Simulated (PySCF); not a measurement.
Al(H)2(Cl)(MeCN) (C₂H₅AlClN), SMILES CC#N.[AlH2][Cl] (of its parts, which are bonded in the computed structure), neutral, multiplicity 1. Atoms are numbered in the order given.

```xyz
10

Al     1.0597    -1.0092    -0.0944
H      1.5668    -1.4586     1.3410
H      2.0883    -0.6672    -1.2540
Cl    -0.8026    -1.8861    -0.7361
C     -0.6250     3.2083     0.8517
C     -0.0617     1.9012     0.5670
N      0.3778     0.8608     0.3386
H     -1.7124     3.1843     0.6843
H     -0.1734     3.9616     0.1888
H     -0.4260     3.4804     1.8992
```
Charge 0, spin multiplicity 1.

Geometry optimised at B3LYP-D3(BJ)/def2-SVP. The structure was generated by enumeration; whether it is a known compound was not checked.

The numbers are results of PySCF with ωB97X/def2-TZVP, not measurements.

ESP charges are fitted to the potential on shells at 1.4 to 2.0 van der Waals radii. Atomic charges (e):

| atom | Löwdin | ESP fit | IAO | Mulliken | meta-Löwdin |
|---|---|---|---|---|---|
| Al1 | -0.36 | 0.66 | 0.68 | 0.37 | 0.50 |
| H2 | -0.13 | -0.27 | -0.25 | -0.17 | -0.18 |
| H3 | -0.13 | -0.27 | -0.25 | -0.17 | -0.18 |
| Cl4 | 0.17 | -0.38 | -0.45 | -0.36 | -0.42 |
| C5 | -0.24 | -0.68 | -0.45 | -0.24 | -0.35 |
| C6 | -0.06 | 0.56 | 0.28 | 0.08 | 0.25 |
| N7 | 0.25 | -0.37 | -0.17 | -0.07 | -0.12 |
| H8 | 0.17 | 0.25 | 0.21 | 0.19 | 0.18 |
| H9 | 0.16 | 0.25 | 0.20 | 0.19 | 0.17 |
| H10 | 0.16 | 0.25 | 0.20 | 0.19 | 0.17 |
